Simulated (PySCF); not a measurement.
# Identify the compound

The spectra below were simulated for a compound C₆H₃F₃O.

$^{1}$H NMR (600 MHz, computed): δ 8.35 (m, 1H), 3.40 (m, 2H).

$^{13}$C{$^{1}$H} NMR (computed): δ 184.1 (C), 169.9 (C), 159.5 (CH), 147.4 (C), 131.1 (C), 52.3 (CH2).

Level of theory: PBE0/pcSseg-1 with gauge-including orbitals, GFN2-xTB structure, in PySCF 2.14.0 with density-fitted response routines (one averaged value for each set of equivalent atoms, a single conformation, in vacuum, non-relativistic Hamiltonian).

References, each an isolated molecule treated in the same way: TMS for $^{1}$H and $^{13}$C.

Task: Choose the structure that fits.
A. C=C(C#CC(F)(F)F)C=O
B. CC(=O)C#CC(F)=C(F)F
C. FC(F)=C(F)c1ccco1
D. O=C1CC=C1C(F)=C(F)F

Result: D. 

1. Rings plus π bonds: 4 (1 ring in the answer).
2. 6 carbon signals for 6 carbons: no two carbons are equivalent.
3. Carbon types of the structure: 4 × C, 1 × CH, 1 × CH2, which accounts for all hydrogens.
4. δC 184.1: ketone carbonyl carbon; low-lying n→π* states of the double bond to the heteroatom give a large paramagnetic term (-241 ppm).
5. δC 169.9, 131.1: fully substituted alkene carbon.
6. δC 159.5: β carbon of a C=C–C=O unit; conjugation with the carbonyl draws π density from the β position.
7. δC 147.4: α carbon of a C=C–C=O unit; an sp2 carbon of a C=C bond.
8. δC 52.3: sp3 CH2 α to a carbonyl; the adjacent C=O deshields it moderately.

The others: CC(=O)C#CC(F)=C(F)F would give 1 signal for carbon-bound and other non-exchanging H, not 2; FC(F)=C(F)c1ccco1 would give 3 signals for carbon-bound and other non-exchanging H, not 2; C=C(C#CC(F)(F)F)C=O would give 3 signals for carbon-bound and other non-exchanging H, not 2.

Splittings by $^{19}$F in the carbon and heteronuclear signals aren't shown, as no couplings were computed. Shifts are as computed. Against solution values, carbons near 30 ppm lie about +3 ppm off and those near 130 ppm about +5 ppm. Of 1211 compounds with measured shifts, 218 miss one by over three times the rms of a fit or turn the order of signals round; such compounds aren't used in these exercises. Multiplicities follow the n + 1 count of equivalent neighbours, as no J values were calculated; m marks all less simple cases, F and P coupling included.

Cost: 4 timed runs behind this (PBE0/pcSseg-1 NMR shielding; inputs of 13 atoms) needed 25 to 38 s of wall time each, on one thread of Arm Neoverse V1 (where recorded). Some hosts were shared with other jobs, which can slow a run.
